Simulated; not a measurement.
Kinetic energies: the exact non-interacting value of the Kohn-Sham orbitals and orbital-free approximations, as 100 (|E| - |E exact|)/|E exact|, negative where the magnitude is too small. Species: Tc [Kr] 4d5 5s2; Mo [Kr] 4d5 5s1; Rf3+ [Rn] 5f14 7s1; As3+ [Ar] 3d10 4s2. All-electron calculation, non-relativistic Kohn-Sham, PBE, spin-polarised, spherical densities, point nucleus. Program: a radial shooting solver on a logarithmic mesh with Libxc functionals. Every spin shell is full or empty, so the densities are truly spherical. Functionals are evaluated on that one density, not self-consistently.

| functional | Tc | Mo | Rf3+ | As3+ |
|---|---|---|---|---|
| exact (hartree) | 4204.49 | 3975.27 | 34334.0 | 2232.13 |
| Thomas-Fermi | -5.53 | -5.57 | -4.23 | -6.10 |
| von Weizsacker | -56.30 | -55.96 | -67.60 | -52.16 |
| TF + vW | +38.17 | +38.47 | +28.17 | +41.74 |
| TF + vW/9 | -0.67 | -0.68 | -0.63 | -0.78 |
| TF + vW/5 | +3.21 | +3.24 | +2.25 | +3.47 |
| Perdew 92 | -0.66 | -0.67 | -0.62 | -0.77 |
| Pearson | -0.96 | -0.97 | -0.75 | -1.17 |
| LKT | +20.36 | +20.54 | +14.43 | +22.58 |
| PG1 | +16.04 | +16.19 | +11.22 | +17.86 |
| DePristo-Kress | -0.06 | -0.06 | -0.19 | -0.12 |

Time and hardware: 4 timed runs behind this needed 0.17 to 0.4 s of wall time each, on one thread (processor not recorded).
